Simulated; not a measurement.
Reactions of C2H9NOSi (`CN[SiH2]OC`).

Isolated molecules relaxed with PBE0-D4/def2-TZVP; ΔE leaves out vibrations. CCSD(T)/CBS is the MP2 limit (def2-TZVPP, def2-QZVPP) plus CCSD(T) − MP2 in def2-TZVPP, frozen cores. DFT in def2-TZVPP. Elements past krypton have def2 core potentials. For Ge, Mo, Se, Sn outer-core shells are correlated without core-valence functions, which leaves a few kJ/mol of doubt a bond. Scalar relativity is left out up to krypton. Each species was taken in one conformer, which may not be the lowest.

```csv
reaction,r2SCAN-D4 (kcal/mol),ωB97X-V (kcal/mol),PBE0-D4 (kcal/mol),CCSD(T)/CBS(def2) (kcal/mol)
`CN[SiH2]OC` + `NBO[SiH3]` → `CO[SiH2]O[SiH3]` + `CNBN`,-8.9,-8.8,-8.7,-9.1
`CN[SiH2]OC` + `CO[Si](N)(F)Cl` → `CN[SiH](Cl)OC` + `CO[SiH](N)F`,-1.8,-1.7,-1.7,-2.0
`CN[SiH2]OC` + `C[O][SnH3]` → `CO[SiH2]OC` + `C[NH][SnH3]`,-3.9,-4.0,-3.8,-4.6
`CN[SiH2]OC` + `N[CH2][SnH3]` → `CO[SiH2][SnH3]` + `CNCN`,12.7,13.5,11.4,14.9
`CN[SiH2]OC` + acetic acid → `CO[SiH2]OC(C)=O` + CH₃NH₂,-7.1,-7.2,-6.1,-7.7
`CN[SiH2]OC` + H₂Se → `CO[SiH2][SeH]` + CH₃NH₂,0.5,1.4,-0.3,0.6
`CN[SiH2]OC` + `O[SiH]([SiH3])Cl` → `CN[SiH2][SiH3]` + `CO[SiH](O)Cl`,-2.7,-1.9,-2.3,-2.0
`CN[SiH2]OC` + `[O]=[Mo]([OH])([OH])([Cl])[Cl]` → `C[O][Mo](=[O])([OH])([Cl])[Cl]` + `CN[SiH2]O`,-6.5,-5.3,-5.9,-6.5
`CN[SiH2]OC` + `[CH3][GeH2][CH2]N` → `CN[SiH2]CN` + `C[O][GeH2][CH3]`,15.3,15.0,15.3,16.3
`CN[SiH2]OC` + `C=NCC` → `C=N[SiH2]NC` + `CCOC`,18.7,18.5,18.4,19.4
```

Largest T1 diagnostic: 0.024, for `[O]=[Mo]([OH])([OH])([Cl])[Cl]`.

Wall-clock times of runs on species here (3 to 15 atoms): PBE0-D4/def2-TZVPP single point (30 runs), 0.56 to 8 s each on 2 to 4 threads, plus one NVIDIA H100 GPU for 4 of the runs; PBE0-D4/def2-TZVP vibrational analysis (21 runs), 4.5 s to 5.2 min each on 2 to 4 threads, plus one NVIDIA H100 GPU for one of the runs. They ran on various AMD EPYC, Arm Neoverse and Intel Xeon processors (where recorded). Some hosts and some GPUs were shared, and the program was a development build.
